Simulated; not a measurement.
Mg IV, 9 electrons, occupied as [He] 2s2 2p4.75 3d0.25 (fractional occupations, a model configuration).

Method: scalar-relativistic Kohn-Sham, r2SCAN, spin-polarised, spherical densities, finite nucleus; open shells are filled with parallel spins first; meta-GGA in the generalised Kohn-Sham scheme; Fermi nuclear charge, rms radius 3.057 fm; computed with a radial shooting solver on a logarithmic mesh with Libxc functionals.

Energy parts (Ry):
total: -391.61702
kinetic: 392.24437
electron-nucleus: -904.06251
Hartree: 149.99077
exchange-correlation: -29.78964

Orbitals (lengths in bohr, moments of r in powers of bohr; r(max) is where P^2 peaks):
orbital  occ.  eigenvalue (Ry)   r(max)   <1/r>     <r^4>
1s up       1        -98.09428  0.08511   11.63  0.001378
1s down     1        -97.93411  0.08505   11.64  0.001365
2s up       1        -10.20333   0.5329   2.213    0.4923
2s down     1         -9.89017   0.5363   2.185    0.5161
2p up       3         -7.69600   0.4598   2.093    0.5236
2p down  1.75         -7.33608   0.4654   2.066    0.5644
3s up       0         -2.37674    1.907  0.6333     43.40
3p up       0         -1.90164    2.108  0.5574     68.66
3d up    0.25         -1.31076    2.413  0.4261     138.6
4f up       0         -0.66206    4.488  0.2215      1222

The highest occupied level is 3d up at -17.834 eV. The configuration is held as typed, so some empty levels lie below it. The density falls to 0.001 e/bohr^3 at r = 2.71 bohr. The electron density at the nucleus is 1165 e/bohr^3 (large components only). Spin moment in Bohr magnetons: 1.5.

Time and hardware: the calculation behind this needed 0.14 s of wall time on one thread (processor not recorded).
